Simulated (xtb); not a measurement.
Here is a job for xtb.
```
$ xtb mol.xyz --gfn 2 --uhf 1 --opt vtight --json

# file mol.xyz
6

C      0.03798774    -0.28785083     0.53932309
C     -0.00125035    -0.93622370    -0.78185206
C     -0.07474719     0.39570191    -0.74449481
H      0.94646895    -0.28399363     1.16941882
H     -0.91215064    -0.33390223     1.18939206
H     -0.03004770     1.35943219    -1.32391031
```

Question: Predict the dipole moment from GFN2-xTB in xtb.

Answer: 1.49 D

Question: Predict the total energy at the end of the optimisation from GFN2-xTB.

Answer: -7.738428 Ha
